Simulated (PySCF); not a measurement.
# Ionisation energy of Ra⁶⁹⁺ by level of theory

Ra⁶⁹⁺ [Ar] 3d1 (2D) → Ra⁷⁰⁺ [Ar] (1S), as a difference of total energies. Computed with PySCF 2.14 in an even-tempered Gaussian basis (17 s from 21 bohr⁻², ratio 2.5; 13 p from 28 bohr⁻², ratio 2.5; 7 d from 28 bohr⁻², ratio 2.5; 4 f from 97 bohr⁻², ratio 2.7; 3 g from 150 bohr⁻², ratio 2.7), with scalar relativity by spin-free X2C-1e. Correlated levels: outer shells: [Ne] frozen; virtual orbitals above 40 to 60 times the deepest correlated orbital energy dropped. The calculations carry no spin-orbit coupling.

```json
{"method": "UHF", "ionisation energy (eV)": "8152.4"}
{"method": "LDA", "ionisation energy (eV)": "8152.2"}
{"method": "PBE", "ionisation energy (eV)": "8154.5"}
{"method": "PBE0", "ionisation energy (eV)": "8154.4"}
{"method": "r2SCAN", "ionisation energy (eV)": "8155.6"}
{"method": "M06-L", "ionisation energy (eV)": "8154.4"}
{"method": "PW91", "ionisation energy (eV)": "8155.7"}
{"method": "MP2 (outer shells)", "ionisation energy (eV)": "8152.1"}
{"method": "SCS-MP2 (outer shells)", "ionisation energy (eV)": "8152.1"}
```

A first-order spin-orbit estimate (lowest level to lowest level, LS coupling) adds 103.0 eV.

Breit and QED terms and the two-electron picture change are absent.

First order in ζ underestimates the shift of j = l − 1/2 levels at high Z.

For comparison: 8250 ± 50 eV (theoretical estimate listed by NIST; NIST Atomic Spectra Database, ionization energies).
